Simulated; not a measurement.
Og I, 118 electrons, occupied as [Rn] 5f14 6d9.5 7s2 7p6 7d0.5 (fractional occupations, a model configuration).

All-electron calculation, Dirac Kohn-Sham, PBE, spin-unpolarised, spherical densities, finite nucleus; open shells are shared between the two j in proportion to 2j + 1; Fermi nuclear charge, rms radius 6.14 fm (estimated from 0.836 A^(1/3) + 0.57 fm). Program: a radial shooting solver on a logarithmic mesh with Libxc functionals.

Energy parts (eV):
part                       energy
total                 -1492318.17
kinetic                2280792.00
electron-nucleus      -4270784.97
Hartree                 519043.47
exchange-correlation    -21368.68

Orbitals (lengths in bohr, moments of r in powers of bohr; r(90%) holds 90 % of the orbital's charge):
orbital	occ.	eigenvalue (eV)	r(90%)	<r^2>	<r^4>
1s1/2	2	-221558.3	0.0171	0.0001158	4.395e-08
2s1/2	2	-46277.34	0.0590	0.001625	5.037e-06
2p1/2	2	-45394.67	0.0489	0.001007	2.486e-06
2p3/2	4	-30620.07	0.0685	0.002154	9.223e-06
3s1/2	2	-12570.85	0.145	0.01091	0.0001849
3p1/2	2	-12077.87	0.137	0.009370	0.0001448
3p3/2	4	-8471.725	0.172	0.01536	0.0003707
3d3/2	4	-7639.120	0.152	0.01116	0.0002201
3d5/2	6	-7069.442	0.161	0.01265	0.0002754
4s1/2	2	-3703.690	0.299	0.04907	0.003454
4p1/2	2	-3447.853	0.295	0.04700	0.003246
4p3/2	4	-2401.948	0.359	0.07065	0.007202
4d3/2	4	-1991.705	0.354	0.06639	0.006680
4d5/2	6	-1833.877	0.370	0.07288	0.007999
4f5/2	6	-1298.029	0.350	0.06123	0.006262
4f7/2	8	-1250.798	0.357	0.06403	0.006805
5s1/2	2	-1026.660	0.574	0.1863	0.04806
5p1/2	2	-906.7818	0.583	0.1904	0.05089
5p3/2	4	-595.5473	0.706	0.2804	0.1100
5d3/2	4	-417.7757	0.750	0.3086	0.1378
5d5/2	6	-375.6587	0.785	0.3381	0.1654
6s1/2	2	-223.1873	1.13	0.7221	0.7198
6p1/2	2	-175.9695	1.19	0.7959	0.8879
5f5/2	6	-162.2462	0.901	0.4232	0.2842
5f7/2	8	-152.4494	0.922	0.4429	0.3117
6p3/2	4	-101.3222	1.49	1.237	2.163
6d3/2	3.8	-43.6042	1.82	1.776	4.778
6d5/2	5.7	-36.5320	1.94	2.008	6.172
7s1/2	2	-30.5996	2.54	3.559	18.33
7p1/2	2	-17.9035	2.96	4.700	33.48
7p3/2	4	-7.9403	4.15	9.018	129.3
7d3/2	0.2	-0.4379	17.3	134.1	35580
7d5/2	0.3	-0.3912	18.7	164.1	49310

The highest occupied level is 7d5/2 at -0.391 eV. Summed over all electrons, <r^2> = 168.3 bohr^2, which gives a Langevin (diamagnetic) susceptibility term of -133 x 10^-6 cm^3/mol. The density falls to 0.001 e/bohr^3 at r = 4.75 bohr.

The run behind this took 0.35 s of wall time on one thread (processor not recorded).
